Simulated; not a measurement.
C₂H₆CuSe₂, that is [Cu(SeMe)2]- with one electron fewer, relaxed as a doublet with UKS B3LYP-D4/def2-SVPD, starting from the B3LYP-D4/def2-SVPD geometry of the charge -1 singlet. Force threshold 0.02 eV/Å.

The relaxation made no stability test and no search for a lower SCF solution. No other spin state of charge 0 was run.

Start:

Cartesian coordinates in Å:
```
Cu -1.034 0.024 0.489
Se -1.196 2.282 -0.002
C 0.609 2.866 0.606
H 0.716 2.726 1.689
H 0.734 3.932 0.369
H 1.393 2.293 0.095
Se -0.840 -2.235 0.966
C -0.188 -2.876 -0.804
H -0.951 -2.717 -1.578
H 0.030 -3.951 -0.733
H 0.727 -2.344 -1.095
```

**Question.** Estimate the energy that the relaxation releases and the steps that it takes.

**Answer.** 0.27 eV, in 13 steps; 4 min on 4 threads of Arm Neoverse N1 on a shared host. The force fell under the threshold at step 11, but the optimiser went on. No frequencies were taken in this run, so the end may be a saddle point.

**Question.** Does the start keep its bonding?

**Answer.** By distances, no bond broke or formed. The bond that changes most is Cu1–Se7, from 2.32 to 2.27 Å (atoms count from 1).

**Question.** Predict the relaxed structure.

**Answer.** 
```xyz
11

Cu    0.006   -0.001   -0.001
Se   -0.295    2.129   -0.728
C     0.453    3.127    0.808
H    -0.012    2.787    1.741
H     0.250    4.193    0.657
H     1.536    2.961    0.858
Se    0.279   -2.131    0.736
C    -0.455   -3.126   -0.807
H    -1.463   -2.765   -1.043
H    -0.494   -4.189   -0.543
H     0.197   -2.985   -1.678
```
Bond lengths: 2 × Cu–Se 2.27 Å; 2 × C–Se 1.98 Å; 6 × C–H 1.10 Å.
